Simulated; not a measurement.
One elementary step

Start structure (InHCl2, singlet), relaxed at PBE0-D4/def2-TZVP:

```
4
angstrom
In 1.5004 0.3834 -1.0419
Cl -0.8366 -0.4355 -1.3945
H -0.6661 -0.1463 0.6755
Cl 0.0024 0.1985 1.7609
```

The step: InCl + HCl → InCl + HCl; bonds formed: In1–Cl4, Cl2–H3; bonds broken: In1–Cl2, H3–Cl4. Computed with an electronic-structure code (basis: def2-TZVPP and def2-QZVPP); correlated methods freeze the cores. Filled d shells of the heavier atoms are correlated. Core potentials replace the inner electrons of the atoms past krypton. The def2 sets are not built for correlating such inner shells, so the correlated values are less sure here. Extrapolation: Hartree–Fock as exp(−7.88 √X), correlation as X^−2.97. Energies below are by CCSD(T) at an estimated basis limit (MP2 extrapolated from triple and quadruple zeta, plus CCSD(T) − MP2 in triple zeta).

(1) What are the electronic barrier and the energy of the step, from the start structure to the end structure? (Judge from chemistry; the value comes from the calculation.)

T1 diagnostic: at most 0.014.

Answers

(1) Computed: Barrier 0.177 eV; step energy 0.000 eV (both ends alike: a degenerate step); reverse barrier, their difference, 0.177 eV. Barrier and step energy count from the start structure, the reverse barrier from the end structure.

The saddle point: One imaginary mode of 205i cm⁻¹.
| pair | start (Å) | saddle (Å) | end (Å) |
| --- | --- | --- | --- |
| In1–Cl4 | 3.18 | 2.73 | 2.50 |
| Cl2–H3 | 2.10 | 1.55 | 1.32 |
| In1–Cl2 | 2.50 | 2.73 | 3.18 |
| H3–Cl4 | 1.32 | 1.56 | 2.10 |

Zero-point energy (harmonic, PBE0-D4): ZPE is 0.247 eV at the start and 0.186 eV at the saddle, so the barrier goes from 0.177 to 0.115 eV.

For scale, one of the runs: CCSD(T)/def2-TZVPP, 148 basis functions, launched by `dft run in.yaml --threads 2 --pin off --events-out ev --progress --plain --max-ram 4352MiB`. The run took 31 s on 2 CPU threads of an Arm Neoverse V2 (shared host), with 0.98 GiB of host memory at its peak.
